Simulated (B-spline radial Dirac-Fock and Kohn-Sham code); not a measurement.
**Scattering functions of Cm³⁺**

System: the Cm³⁺ ion in the configuration [Rn] 5f5 6d2 (an excited configuration).

Calculated with an atomic code on a B-spline grid, using configuration-average Dirac-Fock orbitals. f₀ is the Fourier transform of the spherical electron density, S the Waller-Hartree incoherent function, and s = sin θ/λ.

| s (Å⁻¹) | f₀ | S |
| --- | --- | --- |
| 0 | 93.000 | 0.000 |
| 0.05 | 91.994 | 1.059 |
| 0.1 | 89.214 | 3.687 |
| 0.15 | 85.243 | 6.865 |
| 0.2 | 80.718 | 9.988 |
| 0.25 | 76.130 | 12.925 |
| 0.3 | 71.768 | 15.712 |
| 0.35 | 67.756 | 18.362 |
| 0.4 | 64.117 | 20.848 |
| 0.45 | 60.822 | 23.146 |
| 0.5 | 57.823 | 25.266 |
| 0.6 | 52.529 | 29.127 |
| 0.7 | 47.957 | 32.689 |
| 0.8 | 43.968 | 36.026 |
| 0.9 | 40.479 | 39.136 |
| 1 | 37.419 | 42.019 |
| 1.1 | 34.710 | 44.668 |
| 1.2 | 32.281 | 47.068 |
| 1.4 | 28.039 | 51.145 |
| 1.6 | 24.436 | 54.488 |
| 1.8 | 21.416 | 57.402 |
| 2 | 18.978 | 60.059 |
| 2.5 | 15.052 | 65.926 |
| 3 | 12.880 | 70.730 |
| 3.5 | 11.176 | 74.412 |
| 4 | 9.561 | 77.173 |
| 5 | 6.950 | 81.047 |
| 6 | 5.479 | 83.725 |

f₀ starts at the number of electrons, 93, and has fallen to half at s ≈ 0.74 Å⁻¹. The sum of ⟨r²⟩ over the electrons is 55.81 bohr².
